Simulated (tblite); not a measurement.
Species: C₅H₄FOS (doublet state).
SMILES with atom numbers: `[O:1]=[CH:2][CH2:3][CH:4][C:5]([F:6])=[C:7]=[S:8]` (hydrogens: H9 on C2; H10, H11 on C3; H12 on C4)
Bond orders are those of one Lewis drawing.

Computed with GFN2-xTB (tblite), gas phase: L-BFGS steps from a force-field or distance-geometry start until the largest atomic force falls under 0.01 eV/Å.

Step 95: E = -670.8387 eV
```
atom  x, y, z in Å  |  force x, y, z in eV/Å
O1     -2.8451   -0.5228    0.5213    0.078   0.005   0.040
C2     -1.6614   -0.6969    0.4931   -0.070  -0.051  -0.055
C3     -0.7564   -0.2716   -0.6490   -0.023  -0.017  -0.006
C4      0.0112    0.9051   -0.1659   -0.008   0.009   0.020
C5      1.3358    0.8411    0.1802   -0.002   0.029   0.017
F6      1.9270    1.9805    0.6324   -0.012   0.000   0.010
C7      2.1212   -0.2663    0.1474    0.044  -0.058  -0.034
S8      2.9611   -1.5484   -0.1038   -0.002   0.016   0.038
H9     -1.1198   -1.1629    1.3371    0.030   0.038  -0.006
H10    -0.0825   -1.0888   -0.9127   -0.025   0.003   0.009
H11    -1.3816   -0.0048   -1.5026   -0.008   0.034  -0.010
H12    -0.5086    1.8351   -0.0033   -0.002  -0.010  -0.022
```

Step 96: E = -670.8394 eV
```
atom  x, y, z in Å  |  force x, y, z in eV/Å
O1     -2.8359   -0.5131    0.5308    0.051  -0.002   0.036
C2     -1.6543   -0.6990    0.4933   -0.044  -0.039  -0.016
C3     -0.7557   -0.2718   -0.6538   -0.030  -0.016   0.007
C4      0.0105    0.9059   -0.1715   -0.018   0.003   0.036
C5      1.3335    0.8414    0.1804    0.011   0.015   0.014
F6      1.9222    1.9809    0.6352   -0.003   0.003   0.011
C7      2.1192   -0.2661    0.1479    0.013  -0.017  -0.025
S8      2.9546   -1.5525   -0.0918    0.017  -0.008   0.031
H9     -1.1129   -1.1712    1.3360    0.030   0.051  -0.060
H10    -0.0815   -1.0851   -0.9251   -0.011  -0.020   0.012
H11    -1.3870   -0.0040   -1.5021   -0.016   0.037  -0.019
H12    -0.5116    1.8341   -0.0054    0.001  -0.007  -0.027
```

Step 97: E = -670.8400 eV
```
atom  x, y, z in Å  |  force x, y, z in eV/Å
O1     -2.8267   -0.5023    0.5422    0.079  -0.025   0.031
C2     -1.6476   -0.7033    0.4931   -0.067   0.001   0.017
C3     -0.7552   -0.2722   -0.6576   -0.020  -0.011   0.009
C4      0.0089    0.9067   -0.1745   -0.039   0.002   0.038
C5      1.3311    0.8427    0.1810    0.009   0.007   0.006
F6      1.9181    1.9821    0.6363    0.009   0.014   0.016
C7      2.1161   -0.2647    0.1440    0.022  -0.033  -0.017
S8      2.9457   -1.5586   -0.0759    0.013   0.007   0.030
H9     -1.1053   -1.1839    1.3318    0.025   0.053  -0.098
H10    -0.0781   -1.0806   -0.9355   -0.017  -0.030   0.011
H11    -1.3912   -0.0010   -1.5011   -0.019   0.026  -0.021
H12    -0.5147    1.8344   -0.0098    0.005  -0.011  -0.024
```

Problem. Estimate the geometry and energy of step 98. (The exact step hangs on the optimiser's Hessian estimate; all steps are aligned on step 97, rigid shifts and turns removed.)

Solution. E = -670.8407 eV, largest force 0.129 eV/Å
```
atom  x, y, z in Å  |  force x, y, z in eV/Å
O1     -2.8242   -0.5025    0.5452   -0.072  -0.014   0.027
C2     -1.6475   -0.7066    0.4923    0.058   0.023   0.043
C3     -0.7574   -0.2716   -0.6585   -0.011   0.002   0.004
C4      0.0082    0.9062   -0.1742   -0.036  -0.008   0.034
C5      1.3303    0.8412    0.1811    0.006  -0.023  -0.002
F6      1.9169    1.9797    0.6382    0.022   0.020   0.018
C7      2.1172   -0.2648    0.1320   -0.007   0.014   0.000
S8      2.9511   -1.5590   -0.0628    0.031  -0.019   0.022
H9     -1.1049   -1.1847    1.3328    0.039   0.039  -0.117
H10    -0.0801   -1.0779   -0.9396   -0.012  -0.046  -0.001
H11    -1.3945    0.0046   -1.4999   -0.016   0.009  -0.014
H12    -0.5138    1.8348   -0.0126   -0.003   0.003  -0.014
```

The energy changes by -0.0006 eV. The first-order estimate −F·Δx gives -0.0010 eV and the mean of the old and new forces, exact on a quadratic surface, -0.0006 eV. The step makes an angle of 76° with the force vector and moves no atom by more than 0.014 Å.

What follows is the cost of the whole relaxation. Hardware: Arm Neoverse V1, one thread, no GPU, on a shared host. Cost: 0.92 s of wall time.
